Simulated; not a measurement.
Calculated with an electronic-structure code (gas phase, PBE0-D4/def2-TZVP geometries, no zero-point term in ΔE). CCSD(T)/CBS adds triple-zeta CCSD(T) − MP2 to the extrapolated MP2 energy (def2 sets, frozen cores). This one scheme is used for every species. Functionals use def2-TZVPP. Each species was taken in one conformer, which may not be the lowest.

Consider the formal exchange of groups at the Al–F bond: `[NH2][Al]([F])[Cl]` + `C#CC[SiH3]` → `[NH2][Al]([Cl])[CH2][SiH3]` + `C#CF`.

`[NH2][Al]([F])[Cl]`:

```xyz
6

N    -0.829   -0.500    0.254
Al    0.666    0.281   -0.198
F     1.995   -0.626   -0.522
Cl    0.801    2.351   -0.335
H    -0.952   -1.495    0.335
H    -1.682   -0.011    0.466
```

`C#CC[SiH3]`:

```xyz
10

C    -0.372    1.897    1.376
C    -0.048    1.234    0.428
C     0.322    0.383   -0.680
Si   -0.032   -1.433   -0.283
H    -0.654    2.496    2.209
H    -0.233    0.661   -1.582
H     1.386    0.492   -0.912
H    -1.481   -1.613   -0.015
H     0.751   -1.846    0.907
H     0.361   -2.271   -1.448
```

`[NH2][Al]([Cl])[CH2][SiH3]`:

Z-matrix (Å, degrees):
```
C
Si 1 1.865
Al 1 1.937 2 113.8
H 1 1.097 2 108.3 3 120.5
H 1 1.094 2 109.8 3 -122.9
H 2 1.489 1 112.7 3 -179.6
H 2 1.490 1 110.0 3 -59.2
H 2 1.489 1 110.4 3 59.5
Cl 3 2.102 1 121.2 2 -133.6
N 3 1.757 1 121.9 2 45.9
H 10 1.007 3 124.9 1 179.7
H 10 1.007 3 124.4 1 -1.5
```

`C#CF`:

```xyz
4

C    -0.250   -0.597   -0.027
C     0.210    0.502    0.023
F     0.700    1.672    0.075
H    -0.660   -1.577   -0.071
```

Task: Is it downhill or uphill in electronic energy at CCSD(T)/CBS, and by how much? (An estimate is asked.)

Result: The calculation gave: Uphill: ΔE = +2.97 eV.

Task: What do these levels give: PBE0-D4, r2SCAN, SCS-MP2/def2-TZVPP, SCS-MP2/def2-QZVPP, MP2/CBS(def2), CCSD/CBS(def2)? (Best estimate.)

Result: the program gave: PBE0-D4 2.75, r2SCAN 2.85, SCS-MP2/def2-TZVPP 3.01, SCS-MP2/def2-QZVPP 3.06, MP2/CBS(def2) 3.09, CCSD/CBS(def2) 3.00 eV.

Largest T1 diagnostic among the species: 0.013.

The D4 term adds −0.03 eV with B3LYP and −0.02 eV with PBE0; it sums over pairs of atoms, weighted by their polarisabilities, and B3LYP, whose exchange is more repulsive, gets the larger term. From PBE to PBE0 (25 % exact exchange), in def2-TZVPP and without D4, ΔE moves by +0.08 eV.

B3LYP here is the variant with VWN-RPA as its local correlation; programs differ in this.

Wall-clock times of runs on species here (4 to 12 atoms): PBE0-D4/def2-TZVPP single point (4 runs), 2.1 to 6.5 s each on 2 to 4 threads; MP2/def2-QZVPP single point (3 runs), 9 to 36 s each on 2 to 4 threads; PBE0-D4/def2-TZVP relaxation (4 runs), 7 to 37 s each on 2 to 4 threads; CCSD(T)/def2-QZVPP single point, 16 s on one NVIDIA H100 GPU, with 2 threads; CCSD(T)/def2-TZVPP single point (4 runs), 9.1 s to 4.2 min each on 2 to 4 threads; PBE0-D4/def2-TZVP vibrational analysis (3 runs), 20 s to 1.9 min each on 2 threads. They ran on various AMD EPYC and Arm Neoverse processors (where recorded). Some hosts and some GPUs were shared, so the times are rough. The program was a development build.
